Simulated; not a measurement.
Results of a calculation; reference values are marked as such.
Problem. Species: Rg11+. Configuration: [Rn] 5f(5/2: 6, 7/2: 7) 6d(3/2: 1, 5/2: 0) (not the ground configuration). Code: a radial shooting solver on a logarithmic mesh with Libxc functionals. Model: Dirac Kohn-Sham, BLYP, spin-unpolarised, spherical densities, finite nucleus; Fermi nuclear charge, rms radius 6.05 fm (estimated from 0.836 A^(1/3) + 0.57 fm). Some entries of the table are withheld. Estimate them.

orbital  occ.  eigenvalue (hartree)  <r^2> (bohr^2)  r(max) (bohr)
1s1/2       2             -6868.737       0.0001456       0.005412
2s1/2       2             -1394.333        0.002070        0.03526
2p1/2       2             -1359.082        0.001336        0.02311
2p3/2       4             -980.5324        0.002484        0.03495
3s1/2       2             -377.1731         0.01367         0.1014
3p1/2       2             -359.7125         0.01193            (1)
3p3/2       4             -268.4145         0.01790            (2)
3d3/2       4             -240.7565         0.01311        0.08711
3d5/2       6             -224.9682         0.01462        0.09275
4s1/2       2             -111.6233         0.06152         0.2246
4p1/2       2             -103.0587         0.05966         0.2188
4p3/2       4             -77.14993         0.08379         0.2608
4d3/2       4             -63.74573         0.07965         0.2468
4d5/2       6             -59.51744         0.08654         0.2577
4f5/2       6             -41.91537         0.07436         0.2109
4f7/2       8             -40.67601         0.07739         0.2155
5s1/2       2             -33.32838          0.2384         0.4479
5p1/2       2             -29.51065          0.2474         0.4520
5p3/2       4             -22.11927          0.3437         0.5312
5d3/2       4             -16.52658             (3)         0.5494
5d5/2       6             -15.46577             (4)         0.5718
6s1/2       2                   (5)          0.9524         0.8835
6p1/2       2              -9.45285           1.064         0.9241
5f5/2       6              -8.86452          0.5686         0.6158
5f7/2       7              -8.63810          0.5926         0.6279
6p3/2       4              -7.72985           1.476          1.093
6d3/2       1                   (6)           1.952          1.236
6d5/2       0                   (7)           2.098          1.285

Solution. 
(1) 3p1/2 r(max) (bohr): 0.09222
(2) 3p3/2 r(max) (bohr): 0.1152
(3) 5d3/2 <r^2> (bohr^2): 0.3880
(4) 5d5/2 <r^2> (bohr^2): 0.4216
(5) 6s1/2 eigenvalue (hartree): -10.86599
(6) 6d3/2 eigenvalue (hartree): -5.89200
(7) 6d5/2 eigenvalue (hartree): -5.68330

The calculation behind this took 0.28 s (wall time) on one thread (processor not recorded).
